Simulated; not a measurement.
Input:
A basis named .json is the Basis Set Exchange file of that set.

Input:
```yaml
crystal:
  periodic: [false, false, false]
  atoms:
    - {symbol: W, position_ang: [-0.00000000, -0.00000000, -0.78549524]}
    - {symbol: Br, position_ang: [0.00000000, 0.00000000, 1.66076136]}
basis:
  gaussian:
    orbitals: def2-TZVPPD.json
    fitting: {mean_field: def2-universal-jkfit, correlation: def2-TZVPPD-RIFIT.json}
total_charge: 1
magnetization: {spin_polarized: true, initial_magnetization: 4}
correlation: {method: mp2, electrons: outside_noble_gas}
```

**Question.** Predict the final energy.

**Answer.** -2638.80250 Eh (RI-MP2/def2-TZVPPD). The basis has 116 functions.

This state (charge 1, quintet) is run at the relaxed geometry of the species with charge 0 and multiplicity 6.
